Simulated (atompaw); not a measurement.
## Building the PAW (atompaw) potential for platinum (Pt) (LDA (PW92), scalar-relativistic).

```json
{
  "Element": "Pt",
  "Generator": "atompaw 4.2.0.5",
  "Type": "PAW",
  "Functional": "LDA (PW92)",
  "Relativity": "scalar-relativistic",
  "Frozen core": "[Kr] 4d10 4f14 5s2",
  "Valence charge": "16",
  "Reference configuration": "5p6 5d9 6s0 6p1",
  "Partial waves": "6s (bound, empty): rc 2.15 bohr; 6s channel at 3.3 Ry: rc 2.15 bohr; 5p (bound): rc 2.00 bohr; 6p (bound): rc 2.15 bohr; 5d (bound): rc 1.45 bohr; 5d channel at 0.05 Ry: rc 2.15 bohr",
  "Local potential": "ultrasoft scheme with l = 3 at 0 Ry, radius 1.45 bohr",
  "Core correction": "smooth core density matched at 1.30 bohr",
  "Augmentation charge": "besselshape compensation charge, radius 1.80 bohr; PAW radius 2.15 bohr; waves and projectors: custom rrkj gramschmidtortho"
}
```

All-electron outer shells of the reference configuration (LDA (PW92), scalar-relativistic, ld1.x):

| shell | level (eV) | outermost node (bohr) | outermost maximum (bohr) |
| --- | --- | --- | --- |
| 5s | -104.21 | 0.49 | 0.87 |
| 4f | -72.50 | – | 0.38 |
| 5p | -58.32 | 0.53 | 0.98 |
| 5d | -8.30 | 0.57 | 1.26 |
| 6s | -7.42 | 1.14 | 2.32 |
| 6p | -2.02 | 1.36 | 3.38 |

What the tests gave:

```json
{"Cutoffs needed": "50 Ry and 90 Ry (the cutoffs (Ry, on a coarse ladder) from which the occupation-weighted sum of valence levels, in a spherical-Bessel basis at the reference potential, stays within 10 and 1 mRy of its value at 400 Ry)", "Ghost test": "no extra level below or beside the all-electron valence levels (s, p, d, f tested) (spherical-Bessel basis up to 400 Ry, 20 bohr box)", "Lowest eigenvalue of the overlap operator": "0.19 (d channel)", "Overlap eigenvalues printed by atompaw (projector basis)": "0.0381, 0.107, 1.55, 5.63, 21.1, 62.5", "Share of each valence orbital outside the PAW sphere": "6s 73 %, 5p 1 %, 6p 94 %, 5d 21 %"}
```

Generation and tests took about 14 s on one core of a shared server CPU.
